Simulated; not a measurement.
Species: Rf III. Configuration: [Rn] 5f14 7p2 (not the ground configuration). Method: scalar-relativistic Kohn-Sham, PBE, spin-polarised, spherical densities, finite nucleus; open shells are filled with parallel spins first (spin-orbit coupling, left out, can overturn this in heavy ions); Fermi nuclear charge, rms radius 5.95 fm (estimated from 0.836 A^(1/3) + 0.57 fm); computed with a radial shooting solver on a logarithmic mesh with Libxc functionals.

Normalised radial functions P(r) = r R(r), r in bohr:

r	6p up	6p down
0.001259	0.0055	0.0055
0.002034	0.0114	0.0114
0.003261	0.0231	0.0232
0.00527	0.0460	0.0461
0.008516	0.0863	0.0864
0.01376	0.1442	0.1444
0.02224	0.1912	0.1915
0.03594	0.1421	0.1423
0.05809	-0.0813	-0.0814
0.09313	-0.2617	-0.2621
0.1505	0.0600	0.0601
0.2432	0.3413	0.3418
0.3931	-0.3416	-0.3421
0.6352	-0.2466	-0.2469
1.027	0.8382	0.8394
1.659	0.8169	0.8173
2.66	0.2290	0.2271
4.298	0.0165	0.0150
6.946	0.0001	0.0001
11.23	0.0000	0.0000

6p up: eigenvalue -55.411 eV, 4 radial nodes at r = 0.0504, 0.143, 0.322, 0.708 bohr, <r> = 1.43 bohr, 90 % of the charge inside 2.06 bohr. 6p down: eigenvalue -55.243 eV, 4 radial nodes at r = 0.0504, 0.143, 0.322, 0.708 bohr, <r> = 1.43 bohr, 90 % of the charge inside 2.05 bohr.

Run time: the calculation behind this took 0.32 s (wall time) on one thread (processor not recorded).
